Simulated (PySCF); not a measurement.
Gas-phase reaction: 2 C2HF3 + 5 F2 + C4H6 (butadiene) → 4 CH2FCF3

Energies from PySCF, thermal terms from the rigid-rotor harmonic-oscillator model, ideal gas at 1 bar. † marks an energy on the PBE0/def2-TZVP geometry and frequencies. CCSD(T) freezes the core. All species are closed-shell singlets. B3LYP is the form with VWN-RPA correlation. CCSD(T) isn't extrapolated to the basis-set limit.

M06-2X/def2-TZVP† gives ΔH°(298 K) = -2892 kJ.

What do CCSD(T)/def2-SVP†, BLYP/def2-TZVP†, B3LYP/def2-TZVP† give?

CCSD(T)/def2-SVP†: -2791 kJ; BLYP/def2-TZVP†: -2485 kJ; B3LYP/def2-TZVP†: -2675 kJ. For scale, ΔH°(298 K) is -2892 kJ at this level, -2801 kJ at ωB97M-V/def2-TZVP†, and runs from -3072 to -2264 kJ over the 20 levels computed.
